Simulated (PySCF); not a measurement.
Metal–ligand bonds in Zr(F)3–Y. Isolated molecules, 0 K electronic values unless said otherwise. One relaxed conformer stands for each flexible species; it need not be the lowest. Multiplicities are imposed; where one is given, others were not computed. Strings in code marks are SMILES.

The LUMO from two functionals at the same geometries (TPSS-D3(BJ)/def2-SVP), both in PySCF: PBE-D3(BJ)/def2-TZVP and TPSSh-D3(BJ)/def2-TZVP. 

```
species                          TPSSh-D3(BJ)/def2-TZVP (eV)
-------------------------------  ---------------------------
Y = Cl                                                 -2.36
Y = F ([Zr(F)4])                                       -1.89
Y = Br                                                 -2.44
Y = OH ([Zr(F)3(OH)])                                  -1.25
Y = NH2 ([Zr(F)3(NH2)])                                -1.63
Y = CH3                                                -1.82
Y = OCH3 ([Zr(F)3(OCH3)])                              -1.12
Y = N(CH3)2 ([Zr(F)3(N(CH3)2)])                        -1.46
```

Question: What does PBE-D3(BJ)/def2-TZVP give for each?

Answer: 
- Y = Cl: -2.78
- Y = F ([Zr(F)4]): -2.35
- Y = Br: -2.85
- Y = OH ([Zr(F)3(OH)]): -1.72
- Y = NH2 ([Zr(F)3(NH2)]): -2.12
- Y = CH3: -2.32
- Y = OCH3 ([Zr(F)3(OCH3)]): -1.59
- Y = N(CH3)2 ([Zr(F)3(N(CH3)2)]): -1.96
Over these rows, drawn at random from the members with no instability flagged (it was tested for open shells, ions and some series alone), PBE minus TPSSh-D3(BJ): mean -0.47 eV, from -0.49 eV to -0.41 eV.
